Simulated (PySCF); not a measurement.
C₄H₁₀Cd, charge -1, doublet, at a GFN2-xTB geometry (such geometries of metal compounds can be far from the true shape) (a state made from the parent by changing its charge; the spin is typed, not shown lowest) (all electrons, no relativity) (in this run its highest filled SCF level lies above zero, so its values depend strongly on the basis, on diffuse functions most of all); R2SCAN/3-21G in PySCF.

A correct input:

PySCF was given this input:
```python
from pyscf import gto, scf, dft

mol = gto.M(
    atom='''
Cd    0.618715    0.173859    0.120915
C    -1.055967   -0.769512    2.040498
C    -0.762210   -2.267040    2.103671
H    -2.081399   -0.640629    1.643841
H    -1.083868   -0.383740    3.077677
H     0.209031   -2.454982    2.574674
H    -0.734396   -2.700126    1.096369
H    -1.509695   -2.849936    2.680170
C    -0.468409    0.341747   -2.361739
C    -1.012049    1.767516   -2.429070
H    -1.330830   -0.352176   -2.374077
H     0.089588    0.144941   -3.297286
H    -0.195262    2.493442   -2.510598
H    -1.583763    2.007905   -1.524379
H    -1.685915    1.953805   -3.290474
''',
    basis='3-21g',
    charge=-1,
    spin=1,
    verbose=4,
)

mf = dft.UKS(mol)
mf.xc = 'r2scan'
mf.kernel()
```

It converges to -5599.60308 Eh.

Edit:
```diff
     atom='''
-Cd    0.618715    0.173859    0.120915
-C    -1.055967   -0.769512    2.040498
-C    -0.762210   -2.267040    2.103671
-H    -2.081399   -0.640629    1.643841
-H    -1.083868   -0.383740    3.077677
-H     0.209031   -2.454982    2.574674
-H    -0.734396   -2.700126    1.096369
-H    -1.509695   -2.849936    2.680170
-C    -0.468409    0.341747   -2.361739
-C    -1.012049    1.767516   -2.429070
-H    -1.330830   -0.352176   -2.374077
-H     0.089588    0.144941   -3.297286
-H    -0.195262    2.493442   -2.510598
-H    -1.583763    2.007905   -1.524379
-H    -1.685915    1.953805   -3.290474
+Cd    0.61871508    0.17385886    0.12091495
+C    -1.05596693   -0.76951220    2.04049801
+C    -0.76221012   -2.26703958    2.10367135
+H    -2.08139918   -0.64062863    1.64384138
+H    -1.08386799   -0.38373978    3.07767698
+H     0.20903105   -2.45498206    2.57467417
+H    -0.73439591   -2.70012617    1.09636941
+H    -1.50969502   -2.84993609    2.68017020
+C    -0.46840935    0.34174745   -2.36173853
+C    -1.01204936    1.76751606   -2.42906994
+H    -1.33083013   -0.35217598   -2.37407701
+H     0.08958836    0.14494115   -3.29728625
+H    -0.19526239    2.49344179   -2.51059825
+H    -1.26932047    1.87569090   -2.02195918
+H    -1.68591544    1.95380547   -3.29047411
 ''',
```

Q: Predict the outcome of the edited job.

A: Atom 14 was placed far too close to atom 10. The run ends without an error, but with the wrong result: -5598.60477 Eh against -5599.60308 Eh for the correct input (626.4 kcal/mol). Signs: nuclear repulsion 377.96 Eh in place of 373.96 Eh.

Edit:
```diff
 ''',
-    basis='3-21g',
+    basis='3-12g',
     charge=-1,
```

Q: Predict the outcome of the edited job.

A: The basis name is misspelt as 3-12g. The program stops before any SCF cycle: `pyscf.lib.exceptions.BasisNotFoundError: 3-12g`.

Edit:
```diff
     charge=-1,
-    spin=1,
+    spin=3,
 )
```

Q: What does the program do after this edit?

A: The spin was typed as 3, another state of the same parity. The run ends without an error, but with the wrong result: -5599.51892 Eh against -5599.60308 Eh for the correct input (52.81 kcal/mol). Signs: electrons (alpha, beta) 43, 40 in place of 42, 41; <S^2> 3.77 in place of 0.76.

Edit:
```diff
 ''',
-    basis='3-21g',
+    basis='6-311g**',
     charge=-1,
```

Q: What does the program do after this edit?

A: 6-311G** has no functions for one of the elements. The program stops before any SCF cycle: `pyscf.lib.exceptions.BasisNotFoundError: Basis set not found for Cd in 6-311g**`.

Edit:
```diff
     charge=-1,
-    spin=1,
 )
```

Q: Predict the outcome of the edited job.

A: spin was left out for an open shell. The program stops before any SCF cycle: `RuntimeError: Electron number 83 and spin 0 are not consistent`.
